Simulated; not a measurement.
Reactions of C3H6OSe (`OC1([SeH])CC1`).

Computed with an electronic-structure code on PBE0-D4/def2-TZVP structures; ΔE is electronic, products minus reactants. CCSD(T)/CBS adds triple-zeta CCSD(T) − MP2 to the extrapolated MP2 energy (def2 sets, frozen cores). This one scheme is used for every species. DFT in def2-TZVPP. Elements past krypton have def2 core potentials. For In, Se, Sn outer-core shells are correlated without core-valence functions, which leaves a few kJ/mol of doubt a bond. Scalar relativity is left out up to krypton. One conformer a species, not always the lowest.

| reaction | PBE-D4 (kJ/mol) | r2SCAN-D4 (kJ/mol) | ωB97M-V (kJ/mol) | CCSD(T)/CBS(def2) (kJ/mol) |
| --- | --- | --- | --- | --- |
| `OC1([SeH])CC1` + `OC=S` → `OC(=S)[SeH]` + `OC1CC1` | -32 | -34 | -27 | -25 |
| `OC1([SeH])CC1` + `O[SiH](O)F` → `O[Si](O)(F)[SeH]` + `OC1CC1` | -89 | -93 | -92 | -89 |
| `OC1([SeH])CC1` + `[F][AlH2]` → `[F][AlH][SeH]` + `OC1CC1` | -152 | -161 | -156 | -158 |
| `OC1([SeH])CC1` + `[F][InH][F]` → `[F][In]([F])[SeH]` + `OC1CC1` | -126 | -131 | -128 | -134 |
| `OC1([SeH])CC1` + `[Cl][SnH3]` → `[Cl][SnH2][SeH]` + `OC1CC1` | -110 | -114 | -112 | -118 |
| `OC1([SeH])CC1` + `[OH][SnH3]` → `[OH][SnH2][SeH]` + `OC1CC1` | -117 | -121 | -119 | -125 |

Largest T1 diagnostic: 0.018, for `OC=S`.

Wall-clock times of runs on species here (4 to 11 atoms): PBE-D4/def2-TZVPP single point (14 runs), 0.4 to 3.1 s each; PBE0-D4/def2-TZVP vibrational analysis (13 runs), 3 s to 2.4 min each. They ran on 2 to 4 threads of various AMD EPYC, Arm Neoverse and Intel Xeon processors (where recorded). Some hosts were shared, and the program was a development build.
